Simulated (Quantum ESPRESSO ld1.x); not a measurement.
The run below uses ld1.x (Quantum ESPRESSO 7.5).

```
 &input
    zed=101.0,
    iswitch=1,
    rel=2,
    dft='RXC-VWN',
    config='[Ne] 3s2 3p1',
    rel_dist='energy',
    lsmall=.true.,
    prefix='ld1',
    max_out_wfc=37,
    file_charge='ld1.rho',
 /
```

Command: `OMP_NUM_THREADS=1 ld1.x < ld1.in > ld1.out`

Output:

```
     Program LD1 v.7.5 starts

     --------------------------- All-electron run ----------------------------

     dirac relativistic calculation

     atomic number is101.00
     dft =RXC-VWN   lsd =0 sic =0 latt =0  beta=0.20 tr2=1.0E-14
     Exchange-correlation= RXC-VWN
                           (   3   2   0   0   0   0   0)
     mesh =2153 r(mesh) =  99.57185 a.u. xmin = -8.00 dx = 0.00800
     1 Ry =  13.60569312 eV, c = 137.03599908

     n l j   nl                  e(Ry)          e(Ha)          e(eV)
     Spin orbit split results
     1 0 0.5 1S 1( 2.00)    -11342.8114     -5671.4057   -154326.8108
     2 0 0.5 2S 1( 2.00)     -2717.9259     -1358.9629    -36979.2655
     2 1 0.5 2P 1( 2.00)     -2658.3126     -1329.1563    -36168.1850
     2 1 1.5 2P 1( 4.00)     -2201.5160     -1100.7580    -29953.1514
     3 0 0.5 3S 1( 2.00)     -1100.3239      -550.1620    -14970.6695
     3 1 0.5 3P 1( 1.00)     -1079.5419      -539.7709    -14687.9152
     3 1 1.5 3P 1( 0.00)      -952.5212      -476.2606    -12959.7118
     Averaged results
     1 0     1S 1( 2.00)    -11342.8114     -5671.4057   -154326.8108
     2 0     2S 1( 2.00)     -2717.9259     -1358.9629    -36979.2655
     2 1     2P 1( 6.00)     -2353.7815     -1176.8908    -32024.8293
     3 0     3S 1( 2.00)     -1100.3239      -550.1620    -14970.6695
     3 1     3P 1( 1.00)      -994.8614      -497.4307    -13535.7796

     final scf error:  1.2E-15 reached in  14 iterations

     Etot =  -48678.769100 Ry,  -24339.384550 Ha, -662308.393973 eV

     Ekin =   68569.656979 Ry,   34284.828489 Ha,  932937.710402 eV
     Encl = -120156.910684 Ry,  -60078.455342 Ha,-1634818.053373 eV
     Eh   =    3192.012479 Ry,    1596.006239 Ha,   43429.542233 eV
     Exc  =    -283.527873 Ry,    -141.763937 Ha,   -3857.593236 eV

     normalization and overlap integrals

     s(1S/1S) =  1.000000  <r> =   0.0118  <r2> =    0.0002  r(max) =   0.0068
     s(1S/2S) = -0.000000
     s(1S/3S) = -0.000000
     s(2S/2S) =  1.000000  <r> =   0.0483  <r2> =    0.0028  r(max) =   0.0415
     s(2S/3S) = -0.000000
     s(2P/2P) =  1.000000  <r> =   0.0385  <r2> =    0.0019  r(max) =   0.0296
     s(2P/3P) =  0.000000
     s(2P/2P) =  1.000000  <r> =   0.0497  <r2> =    0.0030  r(max) =   0.0389
     s(2P/3P) =  0.000000
     s(3S/3S) =  1.000000  <r> =   0.1194  <r2> =    0.0164  r(max) =   0.1136
     s(3P/3P) =  1.000000  <r> =   0.1106  <r2> =    0.0144  r(max) =   0.1049
     s(3P/3P) =  1.000000  <r> =   0.1272  <r2> =    0.0188  r(max) =   0.1221

     ------------------------ End of All-electron run ------------------------
```

Run on one thread of a shared host, so times are rough (Intel(R) Xeon(R) Processor @ 2.60GHz): 0.59 s of CPU time, 0.61 s wall, 14 iterations on 2153 mesh points.
